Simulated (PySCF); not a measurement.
Two species compared at the same levels of theory.

First species: C₇H₆ClF.
Bonds: F1–C2, C2–C3, C3–C4 (aromatic), C4–C5 (aromatic), C5–C6 (aromatic), C6–Cl7, C6–C8 (aromatic), C8–C9 (aromatic), C3–C9 (aromatic). Hydrogens: H10, H11 on C2; H12 on C4; H13 on C5; H14 on C8; H15 on C9.

Second species: 1-pentyne, C₅H₈.
SMILES: `C#CCCC`

Levels: CAM-B3LYP/def2-SVPD for dipole moment, HOMO energy, LUMO energy, HOMO–LUMO gap, static isotropic polarisability and electronic spatial extent ⟨r²⟩ about the centre of nuclear charge; TDDFT CAM-B3LYP/def2-SVPD for lowest singlet excitation; PBE0-D3(BJ)/def2-SVP for rotational constant A and rotational constant C. Geometries: PBE0-D3(BJ)/def2-SVP. Each species is one conformer at its optimised geometry, gas phase, non-relativistic unless stated; the electronic structure was computed with PySCF and density fitting.

Dipoles, sizes and rotational constants follow the conformer. The torsions of the flexible species, by atom-mapped SMILES:
- `[F:1][CH2:2][c:3]1[cH:4][cH:5][c:6]([Cl:7])[cH:8][cH:9]1`: F1–C2–C3–C4 -1°
- `[CH:1]#[C:2][CH2:3][CH2:4][CH3:5]`: C2–C3–C4–C5 180°

Q: Which of the two has the higher ⟨r²⟩, and by how much?

A: The first: 1750 bohr² against 596 bohr², a difference of 1154 bohr².

Q: Which of the two has the higher HOMO energy, and by how much?

A: The first: -8.33 eV against -9.02 eV, a difference of 0.69 eV.

Q: Which has the higher S1 energy?

A: The second: 6.52 eV against 5.23 eV, a difference of 1.29 eV.

Q: Which of the two has the higher static isotropic polarisability, and by how much?

A: The first: 95.4 au against 60.5 au, a difference of 34.9 au.

Q: Which of the two has the higher HOMO–LUMO gap, and by how much?

A: The second: 10.35 eV against 8.57 eV, a difference of 1.78 eV.

Q: Which of the two has the higher dipole moment, and by how much?

A: The first: 1.89 D against 0.85 D, a difference of 1.04 D.

Q: Which of the two has the higher rotational constant A, and by how much?

A: The second: 23.694 GHz against 4.680 GHz, a difference of 19.014 GHz.

Q: Which has the higher rotational constant C?

A: The second: 2.110 GHz against 0.576 GHz, a difference of 1.534 GHz.

On the first: The dipole matches unit charges of opposite sign 0.39 Å apart (1 e·Å = 4.8032 D). S1 lies 3.34 eV below the HOMO–LUMO gap; its leading configuration is HOMO→LUMO, weight 0.46, beside HOMO→LUMO+1, weight 0.24.

On the second: In atomic units the dipole is 0.33 e·bohr (1 au = 2.5417 D). S1 lies 3.83 eV below the HOMO–LUMO gap.

Wall-clock times with 13 to 15 atoms in the input: PBE0-D3(BJ)/def2-SVP geometry optimisation (2 runs), 22 to 74 s each; TDDFT CAM-B3LYP/def2-SVPD (2 runs), 68 to 86 s each. They ran on one thread (processor not recorded). Each time covers all that its run computed.
